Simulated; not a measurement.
The geometry is very nearly a spherical top (three equal second moments of its nuclear charge) and had no frequency check at the DFT level, so a distortion to lower symmetry isn't ruled out.

Species: Si8Cl8 cube `Cl[Si]12[Si]3(Cl)[Si]4(Cl)[Si]1(Cl)[Si]1(Cl)[Si]2(Cl)[Si]3(Cl)[Si]41Cl` with one electron added (charge -1, multiplicity 2).

### Question
Give a relaxed geometry from PBE-D3(BJ)/def2-SVP.

### Answer
the end point of this relaxation (outside a Z-matrix the atoms follow the SMILES, hydrogens last).
Cartesian coordinates (Å) in one orientation:
```xyz
16

Cl     0.005     3.448     2.462
Si     0.001     1.727     1.226
Si     1.637    -0.003     1.157
Cl     3.372     0.002     2.379
Si     0.000    -1.731     1.220
Cl    -0.005    -3.470     2.432
Si    -1.635    -0.002     1.158
Cl    -3.367    -0.002     2.384
Si    -1.730     0.002    -1.222
Cl    -3.462     0.018    -2.443
Si    -0.001     1.639    -1.154
Cl    -0.004     3.369    -2.382
Si     1.728     0.002    -1.223
Cl     3.458     0.003    -2.448
Si    -0.001    -1.634    -1.160
Cl     0.007    -3.368    -2.384
```
